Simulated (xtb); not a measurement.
xtb was given this input:
```
$ xtb mol.xyz --gfn 2 --chrg 1 --uhf 1 --json

# file mol.xyz
3

S     -0.00000000    -0.00000000    -1.55963386
C      0.00000000     0.00000000     0.00000000
S      0.00000000     0.00000000     1.55963386
```

Question: What does this run give for the partial charges in atom order, total energy?

Answer: 
```json
{
  "partial_charges_in_atom_order": "S1 0.51, C2 -0.01, S3 0.51",
  "total_energy": "-8.0834 Eh"
}
```
